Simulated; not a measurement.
All-electron atom: Se VI in [Ar] 3d10 4s1. All-electron calculation, Dirac Kohn-Sham, PBE, spin-unpolarised, spherical densities, finite nucleus; Fermi nuclear charge, rms radius 4.14 fm. Program: a radial shooting solver on a logarithmic mesh with Libxc functionals.

Normalised radial functions P(r) = r R(r) (large component), r in bohr:

```
   r/bohr * 3p1/2, o 4s1/2 (the largest magnitude, 1.41, reaches the edge; | marks zero, & curves that meet)
  0.00323                             *o
 0.004781                             * o
 0.007075                             * o
  0.01047                             |* o
   0.0155                             | *o
  0.02293                             |  &
  0.03394                             |  o  *
  0.05023                             |o       *
  0.07434                           o |            *
     0.11                        o    |             *
   0.1628                        o    |        *
    0.241                        *    |o
   0.3566       *                     |       o
   0.5278  *                          |      o
    0.781           *             o   |
    1.156             o        *      |
    1.711             o              *|
    2.532                      o      *
    3.747                            o*
    5.545                             &
```

3p1/2: eigenvalue -225.78 eV, 1 radial node at r = 0.212 bohr, <r> = 0.581 bohr, 90 % of the charge inside 0.888 bohr. 4s1/2: eigenvalue -75.518 eV, 3 radial nodes at r = 0.0565, 0.231, 0.693 bohr, <r> = 1.54 bohr, 90 % of the charge inside 2.22 bohr.

Run time: the calculation behind this took 0.09 s of wall time on one thread (processor not recorded).
